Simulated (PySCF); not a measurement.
Radial density of Lr(81+) (lawrencium, charge +81)

r2SCANh, [Ar] 3d4, high-spin 5D determinant. Calculation: PySCF 2.14, in an uncontracted even-tempered set (16 s from 30 bohr⁻², ratio 2.5; 13 p from 39 bohr⁻², ratio 2.5; 7 d from 39 bohr⁻², ratio 2.5; 4 f from 140 bohr⁻², ratio 2.7; 3 g from 210 bohr⁻², ratio 2.7); scalar relativity by spin-free X2C-1e.

| r (bohr) | 4πr²ρ (e/bohr) | 4πr²(ρα − ρβ) |
| --- | --- | --- |
| 0.0155 | 131.5 | 0.1852 |
| 0.0261 | 180.2 | 1.8063 |
| 0.0439 | 173.7 | 11.0808 |
| 0.0739 | 104.9 | 33.3740 |
| 0.124 | 110.6 | 30.7847 |
| 0.209 | 14.93 | 3.9052 |
| 0.352 | 0.09976 | 0.0313 |

Densities and radii are taken from the X2C orbitals without a picture-change correction, which distorts them close to the nucleus.

Spin-orbit coupling is strong in this species (close to jj coupling), so the high-spin LS determinant is a model state, not a physical level.
